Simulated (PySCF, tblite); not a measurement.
Isomers of C5H7FNP, one GFN2-xTB conformer each. Single-point energies are computed at PBE0/pcSseg-1 (PySCF, gas phase, no added dispersion term), electronic only.

```tsv
SMILES	GFN2-xTB relative energy (kJ/mol)
C#C/P=C(\F)N(C)C	259.7
CCn1cpc(F)c1	9.7
CCn1cpcc1F	0.0
Cc1cn(C)c(F)p1	3.3
```

Conformers: `[CH3:1][CH2:2][n:3]1[cH:4][p:5][c:6]([F:7])[cH:8]1` with C1–C2–N3–C4 -88°; `[CH3:1][CH2:2][n:3]1[cH:4][p:5][cH:6][c:7]1[F:8]` with C1–C2–N3–C4 -88°.

Task: What does PBE0/pcSseg-1 give for the same structures?

Result: 
| SMILES | PBE0/pcSseg-1 E (Eh) | PBE0/pcSseg-1 (kJ/mol) | GFN2-xTB (kJ/mol) | point group |
| --- | --- | --- | --- | --- |
| CCn1cpcc1F | -690.10956 | 0.0 | 0.0 | C1 |
| Cc1cn(C)c(F)p1 | -690.10638 | 8.3 | 3.3 | – |
| CCn1cpc(F)c1 | -690.10176 | 20.5 | 9.7 | C1 |
| C#C/P=C(\F)N(C)C | -690.01401 | 250.9 | 259.7 | C1 |

Both levels put the same isomer lowest; measured from each level's own lowest isomer, the values differ by up to 10.8 kJ/mol (CCn1cpc(F)c1: 9.7 against 20.5). As drawn, the lowest has an aromatic ring, which the highest lacks; the highest has a C≡C bond, which the lowest lacks. Neighbours about 10 kJ/mol apart or less (CCn1cpcc1F and Cc1cn(C)c(F)p1) can change places with a better method, another conformer or zero-point energy.

Task: Which frontier levels, dipoles and rotational constants go with these structures?

Result: 
```json
{"SMILES": "CCn1cpcc1F", "HOMO (eV, PBE0/pcSseg-1)": "-6.34", "LUMO (eV)": "-0.31", "dipole (D)": "3.35", "A, B, C (MHz)": "2886, 1426, 1036"}
{"SMILES": "Cc1cn(C)c(F)p1", "HOMO (eV, PBE0/pcSseg-1)": "-6.19", "LUMO (eV)": "-0.01", "dipole (D)": "3.83", "A, B, C (MHz)": "2965, 1493, 1005"}
{"SMILES": "CCn1cpc(F)c1", "HOMO (eV, PBE0/pcSseg-1)": "-6.57", "LUMO (eV)": "-0.34", "dipole (D)": "4.96", "A, B, C (MHz)": "3340, 1170, 937.1"}
{"SMILES": "C#C/P=C(\\F)N(C)C", "HOMO (eV, PBE0/pcSseg-1)": "-5.73", "LUMO (eV)": "-0.83", "dipole (D)": "4.30", "A, B, C (MHz)": "3699, 1105, 862.8"}
```

Task: What happens when harmonic zero-point energies from GFN2-xTB frequencies are added?

Result: 
| SMILES | ZPE (kJ/mol) | electronic (kJ/mol) | with ZPE (kJ/mol) |
| --- | --- | --- | --- |
| CCn1cpcc1F | 296.1 | 0.0 | 0.0 |
| Cc1cn(C)c(F)p1 | 293.2 | 8.3 | 5.5 |
| CCn1cpc(F)c1 | 296.3 | 20.5 | 20.7 |
| C#C/P=C(\F)N(C)C | 282.8 | 250.9 | 237.5 |

The zero-point energies span 13.5 kJ/mol. The order is unchanged.

Task: As an exercise, what shares would exp(−E/RT) give at 500 K from these electronic energies alone (no entropy, no degeneracies)?

Result: RT = 4.157 kJ/mol: CCn1cpcc1F 87.6 %, Cc1cn(C)c(F)p1 11.8 %, CCn1cpc(F)c1 0.6 %, C#C/P=C(\F)N(C)C under 0.1 %.

Wall time of the runs with 15 atoms in the input, where recorded: PBE0/pcSseg-1 NMR shielding in PySCF (4 runs), 25 s to 1.7 min each. They ran on one thread of Arm Neoverse V1 (where recorded). The times give a sense of scale. Some hosts were shared with other jobs.
